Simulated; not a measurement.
Species: the californium ion Cf55+. Configuration: [Kr] 4d7 (the NIST ground configuration).

All-electron calculation, scalar-relativistic Kohn-Sham, PBEsol, spin-polarised, spherical densities, finite nucleus; open shells are filled with parallel spins first (spin-orbit coupling, left out, can overturn this in heavy ions); Fermi nuclear charge, rms radius 5.84 fm (estimated from 0.836 A^(1/3) + 0.57 fm). Program: a radial shooting solver on a logarithmic mesh with Libxc functionals.

Energy parts (hartree):
total: -30649.7322
kinetic: 37495.6435
electron-nucleus: -73759.6742
Hartree: 6014.7706
exchange-correlation: -400.4720

Orbitals (lengths in bohr, moments of r in powers of bohr; r(max) is where P^2 peaks; r(90%) holds 90 % of the orbital's charge):
orbital  occ.  eigenvalue (hartree)      <r^2>  r(90%)    r(max)
1s up       1             -5084.938  0.0002181  0.0231  0.007215
1s down     1             -5084.933  0.0002181  0.0231  0.007215
2s up       1             -1061.442   0.003227  0.0815   0.04371
2s down     1             -1061.270   0.003227  0.0815   0.04371
2p up       3             -881.5575   0.002989  0.0809   0.03807
2p down     3             -881.4043   0.002989  0.0809   0.03806
3s up       1             -350.6114    0.02035   0.196    0.1238
3s down     1             -350.5131    0.02034   0.196    0.1238
3p up       3             -301.0356    0.02222   0.207    0.1279
3p down     3             -300.9280    0.02221   0.207    0.1279
3d up       5             -262.9723    0.01846   0.194    0.1047
3d down     5             -262.8192    0.01846   0.194    0.1047
4s up       1             -158.8918    0.08223   0.383    0.2651
4s down     1             -158.5034    0.08226   0.383    0.2651
4p up       3             -141.0495    0.09300   0.409    0.2819
4p down     3             -140.6694    0.09308   0.409    0.2819
4d up       5             -125.9812    0.09332   0.416    0.2777
4d down     2             -125.5975    0.09343   0.416    0.2777

The highest occupied level is 4d down at -3417.7 eV. The electron density at the nucleus is 1.147e+07 e/bohr^3 (large components only). The density falls to 0.001 e/bohr^3 at r = 0.81 bohr. Summed over all electrons, <r^2> = 1.760 bohr^2, which gives a Langevin (diamagnetic) susceptibility term of -1.39 x 10^-6 cm^3/mol. For comparison, the ionisation energy in NIST's Atomic Spectra Database is 3424 eV (theoretical). In exact Kohn-Sham theory the highest level is minus the ionisation energy, but local and semilocal functionals leave it too shallow, through self-interaction and a potential that decays too fast; potentials with the right tail come closer. Spin moment in Bohr magnetons: 3.

Cost: the calculation behind this took 0.17 s on one thread (processor not recorded).
